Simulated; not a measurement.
Th, 90 electrons, occupied as [Rn] 6d2 7s2. All-electron calculation, scalar-relativistic Kohn-Sham, r2SCAN, spin-polarised, spherical densities, finite nucleus; open shells are filled with parallel spins first (spin-orbit coupling, left out, can overturn this in heavy ions); meta-GGA in the generalised Kohn-Sham scheme; Fermi nuclear charge, rms radius 5.7848 fm; hard spherical wall at 20 bohr. Program: a radial shooting solver on a logarithmic mesh with Libxc functionals.

Radial electron density D(r) = 4 pi r^2 rho(r):

r (bohr),D(r) (e/bohr),spin D(r)
0.0005574,8.763,0.0000200
0.0006593,11.11,0.0000253
0.0007737,13.88,0.0000314
0.0009153,17.46,0.0000391
0.001083,21.84,0.0000484
0.001271,26.89,0.0000588
0.001503,33.23,0.0000713
0.001778,40.73,0.0000853
0.002086,49.01,0.0000995
0.002468,58.89,0.000114
0.00292,69.85,0.000127
0.003454,81.62,0.000134
0.004053,93.12,0.000132
0.004795,104.8,0.000113
0.005672,115.2,0.0000681
0.006656,123.0,-0.0000110
0.007873,128.0,-0.000147
0.009314,129.1,-0.000352
0.01093,126.6,-0.000625
0.01293,121.4,-0.000994
0.01529,116.0,-0.00142
0.01795,113.7,-0.00181
0.02123,117.4,-0.00206
0.02512,129.0,-0.00185
0.02947,145.9,-0.000826
0.03487,164.1,0.00163
0.04124,175.0,0.00604
0.0484,173.1,0.0122
0.05725,159.4,0.0203
0.06773,143.6,0.0281
0.07948,138.8,0.0323
0.09402,149.5,0.0302
0.1112,165.2,0.0200
0.1316,165.7,0.00616
0.1544,144.2,-0.00143
0.1826,113.8,0.00629
0.216,100.6,0.0305
0.2535,109.5,0.0537
0.2999,119.8,0.0553
0.3548,108.5,0.0275
0.4163,80.31,-0.000307
0.4925,53.00,0.0123
0.5826,40.28,0.0799
0.6837,36.48,0.151
0.8087,31.14,0.150
0.9567,22.57,0.0599
1.123,15.26,-0.0259
1.328,10.84,0.0149
1.571,8.549,0.240
1.844,6.641,0.545
2.181,4.574,0.798
2.58,2.917,0.865
3.027,1.938,0.754
3.581,1.340,0.534
4.236,0.9087,0.302
5.011,0.5409,0.128
5.881,0.2735,0.0372
6.957,0.1046,0.00371
8.23,0.02996,-0.00174
9.657,0.006786,-0.000948
11.42,0.001017,-0.000217
13.51,0.0001040,-0.0000286

D(r) has 4 maxima, at r = 0.00895, 0.0436, 0.121, 0.302 bohr, and minima at 0.0179, 0.0770, 0.216 bohr, inside which lie 1.85, 10.84, 30.08 electrons.

Run time: the run behind this needed 0.32 s of wall time on one thread (processor not recorded).
